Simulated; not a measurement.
Ionisation ladder of zirconium, from Zr to Zr21+. Each ion is in the ground configuration listed by NIST, and IE = E(next ion) - E(this ion). All-electron calculation, Dirac Kohn-Sham, BLYP, spin-unpolarised, spherical densities, finite nucleus; open shells fill j = l - 1/2 first; Fermi nuclear charge, rms radius 4.2694 fm. Program: a radial shooting solver on a logarithmic mesh with Libxc functionals.

[
 {"species": "Zr", "configuration": "[Kr] 4d2 5s2", "IE, Delta-SCF (eV)": "7.046", "<r> HOMO (bohr)": "2.29", "IE, NIST (eV)": "6.634", "kind": "exp.", "error (eV)": "+0.412"},
 {"species": "Zr+", "configuration": "[Kr] 4d2 5s1", "IE, Delta-SCF (eV)": "13.029", "<r> HOMO (bohr)": "2.14", "IE, NIST (eV)": "13.130", "kind": "exp.", "error (eV)": "-0.101"},
 {"species": "Zr2+", "configuration": "[Kr] 4d2", "IE, Delta-SCF (eV)": "22.634", "<r> HOMO (bohr)": "2.02", "IE, NIST (eV)": "23.170", "kind": "semi-emp.", "error (eV)": "-0.536"},
 {"species": "Zr3+", "configuration": "[Kr] 4d1", "IE, Delta-SCF (eV)": "34.254", "<r> HOMO (bohr)": "1.84", "IE, NIST (eV)": "34.418", "kind": "exp.", "error (eV)": "-0.164"},
 {"species": "Zr4+", "configuration": "[Kr]", "IE, Delta-SCF (eV)": "80.086", "<r> HOMO (bohr)": "1.33", "IE, NIST (eV)": "80.35", "kind": "semi-emp.", "error (eV)": "-0.262"},
 {"species": "Zr5+", "configuration": "[Ar] 3d10 4s2 4p5", "IE, Delta-SCF (eV)": "96.805", "<r> HOMO (bohr)": "1.29", "IE, NIST (eV)": "96.38", "kind": "semi-emp.", "error (eV)": "+0.425"},
 {"species": "Zr6+", "configuration": "[Ar] 3d10 4s2 4p4", "IE, Delta-SCF (eV)": "114.16", "<r> HOMO (bohr)": "1.26", "IE, NIST (eV)": "112", "kind": "theory", "error (eV)": "+2.2"},
 {"species": "Zr7+", "configuration": "[Ar] 3d10 4s2 4p3", "IE, Delta-SCF (eV)": "132.09", "<r> HOMO (bohr)": "1.23", "IE, NIST (eV)": "133.7", "kind": "semi-emp.", "error (eV)": "-1.6"},
 {"species": "Zr8+", "configuration": "[Ar] 3d10 4s2 4p2", "IE, Delta-SCF (eV)": "153.19", "<r> HOMO (bohr)": "1.18", "IE, NIST (eV)": "153", "kind": "theory", "error (eV)": "+0.2"},
 {"species": "Zr9+", "configuration": "[Ar] 3d10 4s2 4p1", "IE, Delta-SCF (eV)": "172.40", "<r> HOMO (bohr)": "1.15", "IE, NIST (eV)": "172.02", "kind": "semi-emp.", "error (eV)": "+0.4"},
 {"species": "Zr10+", "configuration": "[Ar] 3d10 4s2", "IE, Delta-SCF (eV)": "217.07", "<r> HOMO (bohr)": "1.07", "IE, NIST (eV)": "214.9", "kind": "semi-emp.", "error (eV)": "+2.2"},
 {"species": "Zr11+", "configuration": "[Ar] 3d10 4s1", "IE, Delta-SCF (eV)": "238.12", "<r> HOMO (bohr)": "1.06", "IE, NIST (eV)": "236.25", "kind": "exp.", "error (eV)": "+1.9"},
 {"species": "Zr12+", "configuration": "[Ar] 3d10", "IE, Delta-SCF (eV)": "426.73", "<r> HOMO (bohr)": "0.442", "IE, NIST (eV)": "426", "kind": "theory", "error (eV)": "+0.7"},
 {"species": "Zr13+", "configuration": "[Ar] 3d9", "IE, Delta-SCF (eV)": "474.83", "<r> HOMO (bohr)": "0.432", "IE, NIST (eV)": "470", "kind": "theory", "error (eV)": "+4.8"},
 {"species": "Zr14+", "configuration": "[Ar] 3d8", "IE, Delta-SCF (eV)": "524.64", "<r> HOMO (bohr)": "0.423", "IE, NIST (eV)": "520", "kind": "theory", "error (eV)": "+4.6"},
 {"species": "Zr15+", "configuration": "[Ar] 3d7", "IE, Delta-SCF (eV)": "576.12", "<r> HOMO (bohr)": "0.414", "IE, NIST (eV)": "573", "kind": "theory", "error (eV)": "+3.1"},
 {"species": "Zr16+", "configuration": "[Ar] 3d6", "IE, Delta-SCF (eV)": "629.24", "<r> HOMO (bohr)": "0.406", "IE, NIST (eV)": "622", "kind": "theory", "error (eV)": "+7.2"},
 {"species": "Zr17+", "configuration": "[Ar] 3d5", "IE, Delta-SCF (eV)": "683.96", "<r> HOMO (bohr)": "0.398", "IE, NIST (eV)": "690", "kind": "theory", "error (eV)": "-6.0"},
 {"species": "Zr18+", "configuration": "[Ar] 3d4", "IE, Delta-SCF (eV)": "743.80", "<r> HOMO (bohr)": "0.388", "IE, NIST (eV)": "745", "kind": "theory", "error (eV)": "-1.2"},
 {"species": "Zr19+", "configuration": "[Ar] 3d3", "IE, Delta-SCF (eV)": "801.95", "<r> HOMO (bohr)": "0.381", "IE, NIST (eV)": "803", "kind": "theory", "error (eV)": "-1.1"},
 {"species": "Zr20+", "configuration": "[Ar] 3d2", "IE, Delta-SCF (eV)": "861.61", "<r> HOMO (bohr)": "0.374", "IE, NIST (eV)": "863", "kind": "theory", "error (eV)": "-1.4"},
 {"species": "Zr21+", "configuration": "[Ar] 3d1", "IE, Delta-SCF (eV)": "922.76", "<r> HOMO (bohr)": "0.368", "IE, NIST (eV)": "922", "kind": "theory", "error (eV)": "+0.8"}
]

Reference values: NIST Atomic Spectra Database (exp. = measured, semi-emp. = semi-empirical, theory = theoretical value adopted there). Errors are taken from the NIST values before rounding. The ionisation energy per charge of the ion left behind rises most, in proportion, at Zr4+ ([Kr]), from 8.563 to 16.017 eV. Against the entries that are not theoretical the mean signed error is +0.4 % and the largest +6.2 %. Spin polarisation and multiplet splitting are left out, so open shells lie too high by an amount that depends on their filling.

Beside tabulated values, note that spin-unpolarised runs miss the spin-polarisation part of the exchange energy of open shells.

Time and hardware: 23 timed runs behind this needed 0.05 to 0.12 s of wall time each (median 0.08 s), on one thread (processor not recorded).
